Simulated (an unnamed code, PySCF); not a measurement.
System: C$_{3}$H$_{2}$O (charge 0, singlet). SMILES: C(=C)=C=O
Coordinates optimised at B3LYP-D3(BJ)/def2-TZVP (unnamed code):
```xyz
6

C     -1.8242    -0.0073    -0.0665
C     -0.5456     0.3188    -0.0300
C      0.6946    -0.0373     0.0266
O      1.8528    -0.1694     0.0731
H     -2.6022     0.7497    -0.1187
H     -2.1688    -1.0398    -0.0467
```

Unscaled harmonic wavenumbers (cm⁻¹) in rising order, each level at the stationary point that it reaches from this structure (no distance between atoms moves by over 0.3 Å); the order of modes can differ between levels, and a negative number is imaginary. B3LYP-D3(BJ)/def2-TZVP (PySCF, at the structure above): 149, 266, 501, 697, 950, 1031, 1078, 1490, 1768, 2230, 3079, 3151.

HF/3-21G (unnamed code): 159, 262, 588, 827, 998, 1181, 1205, 1631, 1917, 2492, 3267, 3338. Zero-point energy 25.5 against 23.4 kcal/mol; where all levels lie over 400 cm⁻¹, the wavenumbers are on average 1.109 times those of B3LYP-D3(BJ)/def2-TZVP.

HF/6-31G* (unnamed code): 32, 241, 526, 728, 1005, 1155, 1165, 1618, 1959, 2488, 3299, 3374. Zero-point energy 25.1 against 23.4 kcal/mol; where all levels lie over 400 cm⁻¹, the wavenumbers are on average 1.080 times those of B3LYP-D3(BJ)/def2-TZVP.

B3LYP/6-31G* (unnamed code): 139, 265, 478, 689, 955, 1018, 1079, 1510, 1784, 2253, 3100, 3171. Zero-point energy 23.5 against 23.4 kcal/mol; where all levels lie over 400 cm⁻¹, the wavenumbers are on average 0.998 times those of B3LYP-D3(BJ)/def2-TZVP.
